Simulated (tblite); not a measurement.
Parent: `[CH3:1][CH2:2][Si@:3]([CH3:4])([OH:5])[SiH2:6][NH2:7]` with C1–C2–Si3–C4 -69°, C2–Si3–O5–H 166°, C2–Si3–Si6–N7 16°, Si3–Si6–N7–H -176° and 46°, C3H13NOSi2.

Structures optimised with GFN2-xTB, isolated species. One conformer each, not checked by frequencies here.

```tsv
coordinate of the parent	value
C1–C2	1.523 Å
C2–Si3	1.909 Å
Si3–C4	1.912 Å
Si3–O5	1.646 Å
Si3–Si6	2.309 Å
Si6–N7	1.727 Å
C1–C2–Si3	112.7°
C2–Si3–C4	109.4°
C2–Si3–O5	101.4°
C2–Si3–Si6	114.6°
C4–Si3–O5	108.9°
C4–Si3–Si6	110.3°
O5–Si3–Si6	111.9°
Si3–Si6–N7	107.5°
```

Q: How does the shared frame change in `[CH3:1][C@@H:2]([O:3][SiH3:4])[Si@@:5]([CH3:6])([OH:7])[SiH2:8][NH2:9]` with C1–C2–O3–Si4 -66°, C1–C2–Si5–C6 170°, C2–Si5–O7–H -43°, C2–Si5–Si8–N9 -70°, Si5–Si8–N9–H 180° and -42°, C3H15NO2Si3? Atoms pair as C1 = C1, C2 = C2, Si3 = Si5, C4 = C6, O5 = O7, Si6 = Si8, N7 = N9 (parent first).

A: 
```csv
parent,relative,value in the relative,change
C1–C2,C1–C2,1.519 Å,-0.004
C2–Si3,C2–Si5,1.932 Å,+0.023
Si3–C4,Si5–C6,1.908 Å,-0.004
Si3–O5,Si5–O7,1.638 Å,-0.008
Si3–Si6,Si5–Si8,2.299 Å,-0.010
Si6–N7,Si8–N9,1.725 Å,-0.002
C1–C2–Si3,C1–C2–Si5,113.6°,+0.9
C2–Si3–C4,C2–Si5–C6,104.8°,-4.6
C2–Si3–O5,C2–Si5–O7,105.5°,+4.1
C2–Si3–Si6,C2–Si5–Si8,116.1°,+1.5
C4–Si3–O5,C6–Si5–O7,110.4°,+1.5
C4–Si3–Si6,C6–Si5–Si8,114.8°,+4.5
O5–Si3–Si6,O7–Si5–Si8,104.9°,-7.0
Si3–Si6–N7,Si5–Si8–N9,107.5°,0.0
```

Of the parent's bonds, C2–Si3 changes most (+0.023 Å). Bonds of the relative outside the shared frame: C2–O3 1.424, O3–Si4 1.614 Å. Point group C1 → C1.

Q: How does the shared frame change in `[CH3:1][CH:2]([CH3:3])[Si@@:4]([CH3:5])([OH:6])[SiH2:7][NH2:8]` with C1–C2–Si4–C5 78°, C2–Si4–O6–H -63°, C2–Si4–Si7–N8 86°, Si4–Si7–N8–H 174° and -48°, C4H15NOSi2? Atoms pair as C1 = C1, C2 = C2, Si3 = Si4, C4 = C5, O5 = O6, Si6 = Si7, N7 = N8 (parent first).

A: 
```tsv
parent	relative	value in the relative	change
C1–C2	C1–C2	1.526 Å	+0.003
C2–Si3	C2–Si4	1.932 Å	+0.023
Si3–C4	Si4–C5	1.914 Å	+0.002
Si3–O5	Si4–O6	1.642 Å	-0.004
Si3–Si6	Si4–Si7	2.299 Å	-0.010
Si6–N7	Si7–N8	1.729 Å	+0.002
C1–C2–Si3	C1–C2–Si4	111.7°	-1.0
C2–Si3–C4	C2–Si4–C5	107.5°	-1.9
C2–Si3–O5	C2–Si4–O6	108.8°	+7.4
C2–Si3–Si6	C2–Si4–Si7	114.4°	-0.2
C4–Si3–O5	C5–Si4–O6	109.4°	+0.5
C4–Si3–Si6	C5–Si4–Si7	115.5°	+5.2
O5–Si3–Si6	O6–Si4–Si7	100.8°	-11.1
Si3–Si6–N7	Si4–Si7–N8	106.4°	-1.1
```

Of the parent's bonds, C2–Si3 changes most (+0.023 Å). Bonds of the relative outside the shared frame: C2–C3 1.528 Å. Point group C1 → C1.

These are computed values.

Run times: 3 timed runs behind this (GFN2-xTB geometry optimisation; inputs of 20 to 24 atoms) took 3 to 5.9 s of wall time each, on one thread of Arm Neoverse N1. The hosts were shared with other jobs, which can slow a run.
